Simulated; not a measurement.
Born–Oppenheimer molecular dynamics of CH₅ClZn (8 atoms, charge 0, multiplicity 1). It starts at the highest image of a converged band. Of that band: A vibrational analysis at the climbing image gives 2 clearly imaginary modes (621i, 41i cm⁻¹): a point of higher order, so a lower path passes nearby.

All numbers below come from an electronic-structure code, RKS PBE0-D4/def2-SVP.

| Item | Value |
| --- | --- |
| ensemble | NVE (velocity Verlet) |
| time step | 0.5 fs |
| steps asked | 200 |
| starting velocities drawn for | 100 K |
| seed | 6631 |

First frame:

```xyz
8
Properties=species:S:1:pos:R:3
Zn -0.186 0.434 -0.283
H -0.886 1.724 -1.094
C 1.188 -0.789 0.331
H -1.820 1.316 -0.587
Cl -2.676 0.415 0.270
H 2.000 -0.244 0.836
H 1.623 -1.345 -0.513
H 0.758 -1.512 1.040
```

(1) What does the run give?

(2) What happens to the structure?

(3) How do temperature and energy run in time?

Answers

(1) The run went to its last step.

```yaml
steps_done: 200
time_covered: 100 fs
mean_temperature_over_the_second_half: 1177 K
spread_of_the_potential_energy_over_the_second_half: 23.7 meV per atom
mean_potential_energy_of_the_second_half_above_the_start: -104.4 meV per atom
```

The conserved energy stayed within 0.093 meV per atom of its start (net change -0.07 meV per atom), so the integration is sound. The system heated up, since it started high on the potential surface and ran downhill. A run of 0.1 ps of so small a system gives no equilibrium averages. The orbitals stay closed-shell, which can raise the energy where a bond breaks towards radicals; this wasn't checked here.

(2) The step under study would form Zn1–Cl5, H2–H4 and break Zn1–H2, H4–Cl5. These pairs go: Zn1–Cl5 2.55 → 2.39 Å, H2–H4 1.14 → 0.76 Å, Zn1–H2 1.68 → 5.90 Å, H4–Cl5 1.51 → 6.40 Å. In the last frame they stand as after the step (other bonds may differ from the relaxed reactants and products). Also parted: Zn1–H4 1.88 → 5.79 Å. It ends as CH3ClZn + H2. Pairs count as bonded within 1.25 times the sum of covalent radii (0.12 Å more for H–H). This is one draw of velocities; another would differ in detail.

(3) 
```
time (fs)  T (K)  potential energy less start (eV)  conserved less start (meV/atom)
      0.0    100                             0.000                             0.00
      5.0     55                             0.035                             0.02
     10.0    114                            -0.011                             0.01
     15.0    198                            -0.075                             0.02
     20.0    389                            -0.224                             0.03
     25.0    672                            -0.443                             0.03
     30.0    895                            -0.616                             0.00
     35.0   1087                            -0.766                            -0.07
     40.0   1198                            -0.851                            -0.02
     45.0   1226                            -0.873                             0.02
     50.0   1093                            -0.770                            -0.08
     55.0    864                            -0.593                            -0.04
     60.0    771                            -0.520                             0.06
     65.0   1002                            -0.700                            -0.05
     70.0   1344                            -0.965                            -0.08
     75.0   1448                            -1.045                             0.04
     80.0   1508                            -1.092                            -0.05
     85.0   1433                            -1.034                            -0.08
     90.0   1268                            -0.905                             0.04
     95.0   1140                            -0.807                            -0.02
    100.0    963                            -0.670                            -0.07
```

Time of the run: 6.4 min on 2 threads of Arm Neoverse V1, on a shared host, peak memory 0.18 GiB.
